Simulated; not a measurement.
Consider the redistribution: `C[O][Cd][F]` + `[Cl][In]([Cl])[Br]` → `[F][Cd][Cl]` + `C[O][In]([Cl])[Br]`.

Calculated with an electronic-structure code (gas phase, PBE0-D4/def2-TZVP geometries, no zero-point term in ΔE). CCSD(T)/CBS is the MP2 limit (def2-TZVPP, def2-QZVPP) plus CCSD(T) − MP2 in def2-TZVPP, frozen cores. DFT in def2-TZVPP. B3LYP here is the variant with VWN-RPA as its local correlation; programs differ in this. Elements past krypton have def2 core potentials. For Br, Cd, In outer-core shells are correlated without core-valence functions, which leaves a few kJ/mol of doubt a bond. Scalar relativity is left out up to krypton. One conformer a species, not always the lowest.

Is it downhill or uphill in electronic energy at CCSD(T)/CBS, and by how much? (An estimate is asked.)

The calculation gave: Downhill: ΔE = -40.4 kJ/mol.

What do these levels give: PBE-D4, PBE0-D4, B3LYP-D4, r2SCAN0-D4, ωB97M-V, PBE, r2SCAN0, BHLYP, CCSD/def2-SVP, CCSD(T)/def2-SVP, MP2/CBS(def2), CCSD/CBS(def2)? (Estimate.)

The calculation gave: PBE-D4 -27.4, PBE0-D4 -31.9, B3LYP-D4 -29.8, r2SCAN0-D4 -33.7, ωB97M-V -34.8, PBE -27.1, r2SCAN0 -33.4, BHLYP -35.0, CCSD/def2-SVP -29.8, CCSD(T)/def2-SVP -29.2, MP2/CBS(def2) -39.2, CCSD/CBS(def2) -41.3 kJ/mol.

Largest T1 diagnostic among the species: 0.018.

In def2-TZVPP, CCSD(T) changes the Hartree–Fock value by +8.8 kJ/mol (the triples alone add +1.0 kJ/mol) and MP2 changes it by +10.0 kJ/mol. From PBE to PBE0 (25 % exact exchange), in def2-TZVPP and without D4, ΔE moves by −4.5 kJ/mol. At CCSD(T), def2-SVP lies +11.2 kJ/mol from the extrapolated value and def2-TZVPP +7.4 kJ/mol.

Wall-clock times of runs on species here (3 to 8 atoms): PBE-D4/def2-TZVPP single point (4 runs), 1.6 to 8.5 s each on 2 to 4 threads; PBE0-D4/def2-TZVP vibrational analysis (4 runs), 26 s to 2.3 min each on 2 to 4 threads, plus one NVIDIA H100 GPU for one of the runs. The processor was AMD EPYC 7R13 (where recorded). Some hosts and some GPUs were shared with other jobs. The program was a development build.
